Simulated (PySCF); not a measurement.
A side-by-side comparison of computed properties.

First species: C8H9F.
Bonds: C1–C2, C2–C3 (aromatic), C3–C4 (aromatic), C4–C5 (aromatic), C5–C6, C5–C7 (aromatic), C7–F8, C7–C9 (aromatic), C2–C9 (aromatic). Hydrogens: H10, H11, H12 on C1; H13 on C3; H14 on C4; H15, H16, H17 on C6; H18 on C9.

Second species: C6H7N2P.
Bonds: C1–C2, C2–C3 (aromatic), C3–P4 (aromatic), P4–C5 (aromatic), C5–C6, C6–N7 (triple), C5–N8 (aromatic), N8–C9, C2–N8 (aromatic). Hydrogens: H10, H11, H12 on C1; H13 on C3; H14, H15, H16 on C9.

Levels: PBE0/def2-SVPD for dipole moment, HOMO energy, LUMO energy, HOMO–LUMO gap, static isotropic polarisability and electronic spatial extent ⟨r²⟩ about the centre of nuclear charge; TDDFT PBE0/def2-SVPD for lowest singlet excitation; TDA PBE0/def2-SVPD for lowest triplet excitation (Tamm–Dancoff); GFN2-xTB for rotational constant A and rotational constant C. Geometries: GFN2-xTB. Each species is one conformer at its optimised geometry, gas phase, non-relativistic unless stated. Electronic properties by PySCF.

| property | column X | column Y |
| --- | --- | --- |
| dipole moment | 6.16 D | 1.52 D |
| HOMO energy | -6.71 eV | -6.84 eV |
| LUMO energy | -1.51 eV | -0.30 eV |
| HOMO–LUMO gap | 5.20 eV | 6.54 eV |
| lowest singlet excitation | 4.74 eV | 5.31 eV |
| lowest triplet excitation (Tamm–Dancoff) | 2.97 eV | 4.06 eV |
| static isotropic polarisability | 107.7 au | 92.9 au |
| electronic spatial extent ⟨r²⟩ about the centre of nuclear charge | 1344 bohr² | 1255 bohr² |
| rotational constant A | 2.168 GHz | 3.029 GHz |
| rotational constant C | 0.829 GHz | 0.921 GHz |

Task: Which column belongs to which species?

Result: Column X is the second species and column Y the first. The first has 18 atoms and 66 electrons, the second 16 and 72.

Task: How does each property change from the first species to the second?

Result: dipole moment +4.64 D; HOMO energy +0.13 eV; LUMO energy -1.21 eV; HOMO–LUMO gap -1.34 eV; lowest singlet excitation -0.57 eV; lowest triplet excitation (Tamm–Dancoff) -1.09 eV; static isotropic polarisability +14.8 au; electronic spatial extent ⟨r²⟩ about the centre of nuclear charge +89 bohr²; rotational constant A -0.861 GHz; rotational constant C -0.092 GHz.

On the first: The 6 singlets span 5.31 to 6.94 eV, and their oscillator strengths add up to 1.23. The polarisability is 13.77 Å³ as a volume (1 au = 0.148185 Å³), or 1.41 au for each of the 66 electrons.

On the second: The 8 singlets span 4.74 to 6.38 eV, and their oscillator strengths add up to 0.59. The dipole matches unit charges of opposite sign 1.28 Å apart (1 e·Å = 4.8032 D).

Cost: of two timed runs behind this (TDDFT PBE0/def2-SVPD; inputs of 16 to 18 atoms), the shorter took 44 s of wall time and the longer 1.8 min, on one thread of Arm Neoverse V2 or Intel Xeon at 2.5 GHz. The hosts were shared with other jobs.
